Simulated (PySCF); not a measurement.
## Worked example: dipole moment from atomic charges

In(F)2(OH)(OH2) (F2H3InO2), SMILES O.[OH][In]([F])[F] (of its parts, which are bonded in the computed structure), neutral, multiplicity 1. Atoms are numbered in the order given.

```xyz
8

In     0.1447    -0.0868    -0.1511
F      0.6833     1.6502     0.6565
F      1.2268    -1.6206     0.3915
O     -1.0678    -0.0206    -1.7316
H     -0.9339    -0.7876    -2.3066
O     -1.4428     0.3848     1.4365
H     -2.2891     0.6278     1.0292
H     -0.9721     1.2312     1.6079
```
Charge 0, spin multiplicity 1.

Coordinates come from a r2SCAN-D4/def2-SVP optimisation. The structure was generated by enumeration; whether it is a known compound was not checked. The def2 effective core potentials stand for the cores of In; spin–orbit coupling is left out. Other conformers were not sampled.

Charges (e) from PySCF with B3LYP/def2-TZVP:

```csv
atom,ESP fit,Mulliken
In1,1.208,1.187
F2,-0.493,-0.530
F3,-0.478,-0.479
O4,-0.788,-0.648
H5,0.388,0.314
O6,-0.655,-0.576
H7,0.420,0.360
H8,0.397,0.373
```

The dipole moment of the full density is 3.23 D.

**Question.** What dipole moment does each set of point charges give, and which comes closer to that of the density?

**Answer.** 
μ = Σ q r, and 1 e Å = 4.8032 D.
ESP fit: Σ q r = (-0.672, 0.067, -0.094) e Å, |μ| = 3.27 D.
Mulliken: Σ q r = (-0.735, 0.028, -0.174) e Å, |μ| = 3.63 D.
ESP fit comes closer in size. Point charges leave out the atoms' own dipoles (lone pairs, polarised bonds); fits to the potential absorb them, partitions of the density don't.
